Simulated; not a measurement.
Isoelectronic series with 15 electrons, each ion in its NIST ground configuration. Calculated with a radial shooting solver on a logarithmic mesh with Libxc functionals: scalar-relativistic Kohn-Sham, r2SCAN, spin-polarised, spherical densities, finite nucleus; open shells are filled with parallel spins first (spin-orbit coupling, left out, can overturn this in heavy ions); meta-GGA in the generalised Kohn-Sham scheme; Fermi nuclear charge, rms radius of each element as measured or else 0.836 A^(1/3) + 0.57 fm. Total energies (hartree) and mean radii <r> (bohr):

| ion | configuration | E (hartree) | 3p up | 3s down | 3s up | 2p down |
|---|---|---|---|---|---|---|
| P | [Ne] 3s2 3p3 | -342.10912 | 2.308 | 1.923 | 1.905 | 0.4845 |
| V8+ | [Ne] 3s2 3p3 | -926.66306 | 0.8679 | 0.8615 | 0.8529 | 0.2722 |
| Ga16+ | [Ne] 3s2 3p3 | -1812.77124 | 0.5503 | 0.5615 | 0.5575 | 0.1886 |
| Ag32+ | [Ne] 3s2 3p3 | -4526.39846 | 0.3178 | 0.3285 | 0.3271 | 0.1159 |
| Cs40+ | [Ne] 3s2 3p3 | -6381.9772 | 0.2616 | 0.2702 | 0.2692 | 0.09666 |
| Eu48+ | [Ne] 3s2 3p3 | -8596.4534 | 0.2216 | 0.2281 | 0.2275 | 0.08262 |
| Lu56+ | [Ne] 3s2 3p3 | -11197.2300 | 0.1917 | 0.1961 | 0.1956 | 0.07187 |
| Au64+ | [Ne] 3s2 3p3 | -14220.3554 | 0.1684 | 0.1707 | 0.1704 | 0.06335 |
| Fr72+ | [Ne] 3s2 3p3 | -17713.0228 | 0.1496 | 0.1499 | 0.1497 | 0.05642 |
| Am80+ | [Ne] 3s2 3p3 | -21739.7206 | 0.1342 | 0.1324 | 0.1323 | 0.05064 |
| Lr88+ | [Ne] 3s2 3p3 | -26391.5168 | 0.1212 | 0.1172 | 0.1172 | 0.04575 |

Timing: 11 timed runs behind this took 0.13 to 5.2 s of wall time each (median 0.15 s), on one thread of Arm Neoverse N1. The hosts were shared with other jobs, which can slow a run.
